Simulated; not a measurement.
Basis-set series for CH$_{2}$AsNO (`C1=N[AsH]O1`). The species carries charge 0 and has multiplicity 1. All single points use the PBE0-D4/def2-TZVP geometry.

```
functional       basis  functions  energy (Eh)  HOMO (eV)  LUMO (eV)
   PBE0-D4    def2-SVP         84  -2404.25389      -7.81      -1.68
   PBE0-D4  def2-QZVPP        320  -2404.79333      -7.95      -1.93
   ωB97M-V    def2-SVP         84  -2404.53175     -10.01       0.46
   ωB97M-V  def2-QZVPP        320  -2405.07431     -10.16       0.02
```

**Question.** Give the rows for def2-TZVPP. (Best estimate.)

**Answer.** Computed: 
```tsv
functional	basis	functions	energy (Eh)	HOMO (eV)	LUMO (eV)
PBE0-D4	def2-TZVPP	169	-2404.73557	-7.91	-1.83
ωB97M-V	def2-TZVPP	169	-2405.01831	-10.12	0.22
```

Positive LUMOs are unbound and depend on the basis. Scalar relativity is left out up to krypton.

Wall times of runs on this molecule (6 atoms): PBE0-D4/def2-SVP single point, 1.1 s; PBE0-D4/def2-TZVP vibrational analysis, 69 s. They ran on 2 threads of Arm Neoverse V2. The hosts were shared with other jobs. The program was a development build.
